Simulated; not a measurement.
## Abstraction of H: C2HF3Si + B2NH4 → Si(CC)F3 + B2NH5

Gas-phase species: C2HF3Si `C#C[Si](F)(F)F`, singlet; B2NH4 `B[N]B`, doublet; Si(CC)F3, doublet; B2NH5 `BNB`, singlet. A radical takes H: the energy is the difference in strength between the C–H bond broken and the N–H bond made.

Shapes, held fixed at every level: PBE0-D4/def2-TZVP. Programs: an electronic-structure code. The zero-point and thermal change to 298 K, harmonic and unscaled (PBE0-D4/def2-TZVP), is +11.2 kJ/mol.

Estimate ΔH(298 K) of this reaction.

B2PLYP/def2-TZVPP gives ΔH(298 K) = +148.5 kJ/mol; the levels span +101.4 to +164.4. The median of the levels is +149.0. No measured value is set beside it here. Spin contamination: Si(CC)F3 (⟨S²⟩ up to 1.18). Open shells run unrestricted. Core time is wall time times threads, on shared x86 and Arm servers, and rough.

| level | kind | ΔH(298 K) (kJ/mol) | core time (sum over the molecules) |
| --- | --- | --- | --- |
| HF/def2-TZVPP | Hartree–Fock | +101.4 | – |
| PBE-D4/def2-TZVPP | GGA | +164.4 | 28 s |
| r2SCAN-D4/def2-TZVPP | meta-GGA | +155.6 | 48 s |
| BHLYP-D4/def2-TZVPP | global hybrid | +150.1 | 36 s |
| r2SCAN0-D4/def2-TZVPP | global hybrid | +144.8 | 53 s |
| wB97M-V/def2-TZVPP | range-separated hybrid | +149.4 | 2.8 min |
| wB97X-V/def2-TZVPP | range-separated hybrid | +148.5 | 2.1 min |
| B2PLYP/def2-TZVPP | double hybrid | +148.5 | 57 s |

Time and hardware: 36 timed runs behind this (inputs of 6 to 8 atoms) needed 0.8 s to 3.5 min of wall time each (median 4.2 s), on 2 to 4 threads of Arm Neoverse V1 (where recorded). Of these: PBE-D4/def2-TZVPP single point (4 runs), 0.8 to 3.9 s each; PBE0-D4/def2-TZVP vibrational analysis (4 runs), 24 to 88 s each. This isn't a like-for-like benchmark. Some hosts were shared with other jobs. The program was a development build.
